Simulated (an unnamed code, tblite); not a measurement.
Cost and result up the ladder for `CCOCOCOCOCOCOC` (32 atoms). Charge 0, multiplicity 1. Geometry: PBE-D4/def2-SVP.

```xyz
32

C    -3.639    0.247   -3.349
C    -2.689   -0.321   -2.301
O    -1.901   -1.403   -2.812
C    -0.753   -1.068   -3.530
O     0.453   -1.138   -2.779
C     0.871    0.025   -2.123
O     0.105    0.350   -0.973
C     0.225   -0.600    0.072
O     1.486   -0.541    0.706
C     1.650    0.598    1.529
O     0.879    0.525    2.709
C     1.397   -0.395    3.660
O     2.560    0.060    4.288
C     2.347    1.177    5.134
H    -3.089    0.715   -4.192
H    -4.288   -0.549   -3.765
H    -4.287    1.029   -2.902
H    -3.266   -0.754   -1.458
H    -2.034    0.467   -1.868
H    -0.635   -1.835   -4.323
H    -0.836   -0.053   -3.997
H     1.930   -0.155   -1.839
H     0.789    0.920   -2.782
H     0.123   -1.631   -0.324
H    -0.593   -0.365    0.784
H     1.318    1.519    1.004
H     2.735    0.648    1.762
H     1.668   -1.354    3.169
H     0.568   -0.551    4.389
H     1.939    2.050    4.578
H     3.326    1.452    5.572
H     1.639    0.933    5.962
```

The unnamed code on 4 threads of AMD EPYC 7R43 on a shared host; xTB runs through tblite. Times are rough, summed over both states, and most runs start from the orbitals of an earlier one. PBE0-D4/def2-TZVP serves as the yardstick here, not as an exact answer. The other state is a doublet.

The xTB rows come from tblite. HOMO above LUMO, or a gap near zero within one spin, warns that the state may not be the lowest or that an electron is smeared out.

Raw xTB energies of ions are shifted by several eV.

| level | functions | vertical IE (eV) | difference from PBE0-D4/def2-TZVP (eV) | remarks |
| --- | --- | --- | --- | --- |
| GFN1-xTB | 92 | 14.45 | 5.12 | – |
| PBE0-D4/def2-TZVP | 542 | 9.33 | 0.00 | – |
| PBE-D4/def2-TZVP (with forces) | 542 | 8.45 | -0.88 | gap within one spin near zero (+1 doublet) |
| GFN2-xTB | 74 | 13.41 | 4.08 | – |

Question: Estimate how long each takes.

Answer: PBE-D4/def2-TZVP (with forces) 62 s; PBE0-D4/def2-TZVP 2.6 min. On shared hardware such times vary by a factor of up to 3.

Wall time of the runs with 32 atoms in the input: PBE-D4/def2-TZVP single point in the unnamed code (2 runs), 24 to 38 s each on 4 threads; PBE0-D4/def2-TZVP single point in the unnamed code (2 runs), 48 s to 1.8 min each on 4 threads. They ran on AMD EPYC 7R43. Each time covers all that its run computed. The machines were shared, so the times are rough. The unnamed code was a development build.
